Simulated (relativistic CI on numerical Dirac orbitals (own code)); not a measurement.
Radial parameters of Mc40+

Method of calculation: Dirac-Coulomb-Breit CI, orbitals from a KLI potential per configuration, model QED (radiative potential, 1s self-energy scaled to tabulated hydrogen-like ionisation energies up to Z = 110 and extrapolated), unscaled Slater integrals (own radial code, finite nucleus).

Slater integrals F^k, G^k are unscaled and averaged over j, outside the closed core [Kr] 4d10; ζ comes from projecting the Hamiltonian with its Breit term on Σ l·s of the shell.

- 4f¹⁴5s²5p⁶5d⁷: F^2(5d,5d) = 204590, F^4(5d,5d) = 141850, ζ(5d) = 146150 cm⁻¹; <r>(5d) = 0.504, <r^2>(5d) = 0.2861 (bohr units).
- 4f¹⁴5s²5p⁶5d⁶5f: F^2(5d,5d) = 204610, F^4(5d,5d) = 141860, ζ(5d) = 146380, F^2(5d,5f) = 197430, F^4(5d,5f) = 135510, G^1(5d,5f) = 242070, G^3(5d,5f) = 157010, G^5(5d,5f) = 115520, ζ(5f) = 27728 cm⁻¹; <r>(5d) = 0.5039, <r^2>(5d) = 0.2861, <r>(5f) = 0.5257, <r^2>(5f) = 0.3135 (bohr units).
- 4f¹⁴5s²5p⁵5d⁸: ζ(5p) = 1.5778e+06, F^2(5d,5d) = 204670, F^4(5d,5d) = 141900, F^2(5p,5d) = 210000, G^1(5p,5d) = 254290, G^3(5p,5d) = 163170, ζ(5d) = 146730 cm⁻¹; <r>(5p) = 0.4619, <r^2>(5p) = 0.2401, <r>(5d) = 0.5038, <r^2>(5d) = 0.2859 (bohr units).

Give the Racah parameters of the d shell in 4f¹⁴5s²5p⁶5d⁷.

B = F²/49 − 5F⁴/441 = 2567 cm⁻¹ and C = 35F⁴/441 = 11258 cm⁻¹.

Averages of the first 10 configurations, taken without configuration mixing, which lowers the lowest level and can move excited configurations by several eV; other configurations of the list can lie among them:

```
    Configuration  Parity  States  Average energy above the lowest level (eV)
    4f¹⁴5s²5p⁶5d⁷    even     120                                        58.6
  4f¹⁴5s²5p⁶5d⁶5f     odd    2940                                       306.2
    4f¹⁴5s²5p⁵5d⁸     odd     270                                       372.8
    4f¹⁴5s²5p⁴5d⁹    even     150                                       690.0
  4f¹⁴5s²5p⁶5d⁶5g    even    3780                                       540.6
  4f¹⁴5s²5p⁶5d⁶6s    even     420                                       359.1
     4f¹⁴5s5p⁶5d⁸    even      90                                       694.1
4f¹⁴5s²5p⁶5d⁵5f6s     odd    7056                                       608.0
  4f¹⁴5s²5p⁶5d⁶6p     odd    1260                                       501.4
 4f¹⁴5s²5p⁶5d⁵6s²    even     252                                       664.0
```

Time and hardware: the run behind this took 3.8 s of wall time on one thread (processor not recorded).
